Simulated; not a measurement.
Reactions of `FC([SiH3])[SeH]`.

Program: an electronic-structure code. Geometries: PBE0-D4/def2-TZVP. ΔE: electronic, gas phase. CCSD(T)/CBS adds triple-zeta CCSD(T) − MP2 to the extrapolated MP2 energy (def2 sets, frozen cores). This one scheme is used for every species. Functionals use def2-TZVPP. B3LYP here is the variant with VWN-RPA as its local correlation; programs differ in this. def2 core potentials past Kr. For Se, Sn outer-core shells are correlated without core-valence functions, which leaves a few kJ/mol of doubt a bond. Scalar relativity is left out up to krypton. One conformer a species, not always the lowest.

```tsv
reaction	B2PLYP (kJ/mol)	PBE-D4 (kJ/mol)	B3LYP-D4 (kJ/mol)	CCSD/CBS(def2) (kJ/mol)
`FC([SiH3])[SeH]` + `FB[SiH3]` → `FB([SiH3])[SeH]` + `FC[SiH3]`	-117	-117	-116	-116
`FC([SiH3])[SeH]` + `C=CCO` → `C=C([SeH])CO` + `FC[SiH3]`	4	7	5	5
`FC([SiH3])[SeH]` + `N[CH]([SiH3])[ZnH]` → `NC([SiH3])[SeH]` + `F[CH]([SiH3])[ZnH]`	3	7	2	2
`FC([SiH3])[SeH]` + `B[SiH](C)[SiH3]` → `C[SiH]([SiH3])[SeH]` + `BC(F)[SiH3]`	-137	-131	-136	-138
`FC([SiH3])[SeH]` + `[OH][SnH3]` → `[OH][SnH2][SeH]` + `FC[SiH3]`	-124	-116	-122	-129
`FC([SiH3])[SeH]` + `N=C([SiH3])Cl` → `N=C([SiH3])[SeH]` + `FC([SiH3])Cl`	19	19	18	17
`FC([SiH3])[SeH]` + `[CH3][SnH3]` → `[CH3][SnH2][SeH]` + `FC[SiH3]`	-118	-109	-117	-125
`FC([SiH3])[SeH]` → `[CH]F` + `[SiH3][SeH]`	282	306	286	278
`FC([SiH3])[SeH]` → `C[SiH](F)[SeH]`	-356	-337	-348	-365
`FC([SiH3])[SeH]` + `C=C(O)CCl` → `C=C([SiH3])CCl` + `OC(F)[SeH]`	-18	-14	-17	-19
```

Q: Give the CCSD(T)/CBS values in the same order. (An estimate is asked.)

A: The calculation gave: -116, 5, 3, -136, -125, 18, -121, 284, -361, -19 kJ/mol.

Largest T1 diagnostic: 0.018, for `[CH]F`.

Wall-clock times of runs on species here (3 to 13 atoms): PBE-D4/def2-TZVPP single point (25 runs), 0.75 to 9 s each; B3LYP-D4/def2-TZVPP single point (25 runs), 0.76 to 14 s each; PBE0-D4/def2-TZVP relaxation (25 runs), 4.8 s to 2.1 min each; PBE0-D4/def2-TZVP vibrational analysis (18 runs), 5.5 s to 5.5 min each. They ran on 2 to 4 threads of various AMD EPYC, Arm Neoverse and Intel Xeon processors (where recorded). Some hosts were shared with other jobs. The program was a development build.
